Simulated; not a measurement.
The gradient vanishes at this geometry of CH4N.

```xyz
6

C     -0.6916     0.0001     0.0000
N      0.6909    -0.0001     0.0000
H     -1.2162     0.9484     0.0000
H     -1.2165    -0.9480     0.0000
H      1.2164    -0.8612     0.0000
H      1.2167     0.8608     0.0000
```
Charge 0, spin multiplicity 2.

Task: Minimum or saddle, according to PBE-D3(BJ)/def2-TZVP, unrestricted?

Result: Saddle of order 2, 526i, 278i cm⁻¹. Harmonic wavenumbers (cm⁻¹): 526i, 278i, 315, 855, 1237, 1245, 1430, 1598, 3140, 3257, 3562, 3673. The lowest imaginary mode moves mainly H6, H5. Stepping along it and relaxing lowers the energy by 7.04 kJ/mol: the bonds are kept (that point against this one: another conformation, H–C–N–H torsions 40/172° against 0/180°), and the point group is then Cs (minimum). The finite-difference Hessian keeps the D3 coordination weights fixed. At the final point <S²> = 0.75.
